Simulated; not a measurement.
Total energies of C4H12AlN, SMILES `CC(C)(C)[NH][AlH2]`.

```json
{"atom": "C1", "x (Å)": "0.0716", "y (Å)": "1.6754", "z (Å)": "-0.5005"}
{"atom": "C2", "x (Å)": "-0.1150", "y (Å)": "0.1725", "z (Å)": "-0.2921"}
{"atom": "C3", "x (Å)": "-1.2865", "y (Å)": "-0.3152", "z (Å)": "-1.1447"}
{"atom": "C4", "x (Å)": "1.1527", "y (Å)": "-0.5577", "z (Å)": "-0.7084"}
{"atom": "N5", "x (Å)": "-0.3910", "y (Å)": "-0.0941", "z (Å)": "1.1141"}
{"atom": "Al6", "x (Å)": "0.3963", "y (Å)": "-1.0406", "z (Å)": "2.3874"}
{"atom": "H7", "x (Å)": "0.2618", "y (Å)": "1.9093", "z (Å)": "-1.5514"}
{"atom": "H8", "x (Å)": "0.9115", "y (Å)": "2.0405", "z (Å)": "0.0946"}
{"atom": "H9", "x (Å)": "-0.8248", "y (Å)": "2.2210", "z (Å)": "-0.1919"}
{"atom": "H10", "x (Å)": "-1.4293", "y (Å)": "-1.3903", "z (Å)": "-1.0156"}
{"atom": "H11", "x (Å)": "-1.1167", "y (Å)": "-0.1114", "z (Å)": "-2.2053"}
{"atom": "H12", "x (Å)": "-2.2123", "y (Å)": "0.1874", "z (Å)": "-0.8502"}
{"atom": "H13", "x (Å)": "1.0474", "y (Å)": "-1.6375", "z (Å)": "-0.5746"}
{"atom": "H14", "x (Å)": "1.3722", "y (Å)": "-0.3669", "z (Å)": "-1.7608"}
{"atom": "H15", "x (Å)": "2.0106", "y (Å)": "-0.2257", "z (Å)": "-0.1178"}
{"atom": "H16", "x (Å)": "-1.2346", "y (Å)": "0.3876", "z (Å)": "1.4011"}
{"atom": "H17", "x (Å)": "-0.3380", "y (Å)": "-0.9946", "z (Å)": "3.7915"}
{"atom": "H18", "x (Å)": "1.7241", "y (Å)": "-1.8598", "z (Å)": "2.1247"}
```

The species carries charge 0 and has multiplicity 1. The structure was optimised at the PBE0-D4/def2-TZVP level. Basis def2-TZVPP.

RPA on PBE orbitals: Hartree–Fock energy of these orbitals -454.87406 Eh, correlation -1.71357 Eh (frozen core).

```
 functional  energy without D4 (Eh)  D4 term (kJ/mol)
LDA (SPW92)              -453.91435                 –
     revPBE              -456.81239            -129.7
       BLYP              -456.82052             -89.2
      B3LYP              -456.97852             -64.6
    r2SCAN0              -456.76090             -12.4
      BHLYP              -456.80860             -46.4
  CAM-B3LYP              -456.83058             -34.7
    ωB97X-V              -456.84692                 –
     B2PLYP              -456.62686                 –
   PBE-QIDH              -456.45240                 –
```

(1) Give the same for PBE, r2SCAN, B97M-V, PBE0, r2SCANh, HSE06 (plane-wave form), LC-ωPBE, ωB97M-V. (An estimate is asked.)

B3LYP takes the VWN-RPA correlation (the form of Gaussian; ORCA's B3LYP/G). HSE06 is the plane-wave form, built on full-range PBE exchange. The double hybrids freeze the cores in their second-order part.

Answers

(1) The program gave:
| functional | energy without D4 (Eh) | D4 term (kJ/mol) |
| --- | --- | --- |
| PBE | -456.50129 | -40.7 |
| r2SCAN | -456.78336 | -10.7 |
| B97M-V | -456.89156 | – |
| PBE0 | -456.56288 | -34.5 |
| r2SCANh | -456.77387 | -11.3 |
| HSE06 (plane-wave form) | -456.54329 | -32.0 |
| LC-ωPBE | -456.73396 | – |
| ωB97M-V | -456.80716 | – |

LC-ωPBE has ω = 0.4 bohr⁻¹.

Wall times of runs on this molecule (18 atoms): LC-wPBE/def2-TZVPP single point, 6.5 s; PBE0-D4/def2-TZVPP single point, 7.5 s; wB97X-V/def2-TZVPP single point, 18 s; B97M-V/def2-TZVPP single point, 21 s; wB97M-V/def2-TZVPP single point, 28 s; PBE0-D4/def2-TZVP relaxation, 35 s. They ran on 4 threads of Arm Neoverse V1. The hosts were shared, so the times are rough. The program was a development build.
